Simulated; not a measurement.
Bk34+, 63 electrons, occupied as [Kr] 4d10 4f14 5s2 5p1. All-electron calculation, non-relativistic Kohn-Sham, LB94 model potential, spin-polarised, spherical densities, point nucleus; open shells are filled with parallel spins first (spin-orbit coupling, left out, can overturn this in heavy ions); relativity is left out, which matters for an element this heavy. Program: a radial shooting solver on a logarithmic mesh with Libxc functionals.

Unscreened Slater integrals over Kohn-Sham orbitals (cm^-1). They are taken over the spin-up orbitals. Empty in this configuration: 5d.

F0(5p,5p): 312130
F2(5p,5p): 167550
F0(5p,5s): 314400
G1(5p,5s): 217090
F0(5p,4f): 384130
F2(5p,4f): 123310
G2(5p,4f): 34811
G4(5p,4f): 33660
F0(5p,4d): 379790
F2(5p,4d): 129300
G1(5p,4d): 36304
G3(5p,4d): 37077
F0(5p,5d): 307810
F2(5p,5d): 163390
G1(5p,5d): 207290
G3(5p,5d): 133070
F0(5s,5s): 316770
F0(5s,4f): 388040
G3(5s,4f): 34970
F0(5s,4d): 383600
G2(5s,4d): 38083
F0(5s,5d): 309950
G2(5s,5d): 161990
F0(4f,4f): 648340
F2(4f,4f): 340810
F4(4f,4f): 221660
F6(4f,4f): 161920
F0(4f,4d): 618280
F2(4f,4d): 307600
F4(4f,4d): 199160
G1(4f,4d): 322050
G3(4f,4d): 219130
G5(4f,4d): 160030
F0(4f,5d): 377690
F2(4f,5d): 118150
F4(4f,5d): 60880
G1(4f,5d): 33704
G3(4f,5d): 36795
G5(4f,5d): 31448
F0(4d,4d): 601310
F2(4d,4d): 308410
F4(4d,4d): 209120
F0(4d,5d): 373330
F2(4d,5d): 123520
F4(4d,5d): 64277
G0(4d,5d): 30392
G2(4d,5d): 38483
G4(4d,5d): 33326
F0(5d,5d): 303880
F2(5d,5d): 160230
F4(5d,5d): 111340

Derived for the open shells (J is the average intra-shell exchange parameter used in DFT+U). 5p: J = F2/5 = 33510 cm^-1.

Run time: the run behind this needed 0.28 s on one thread (processor not recorded).
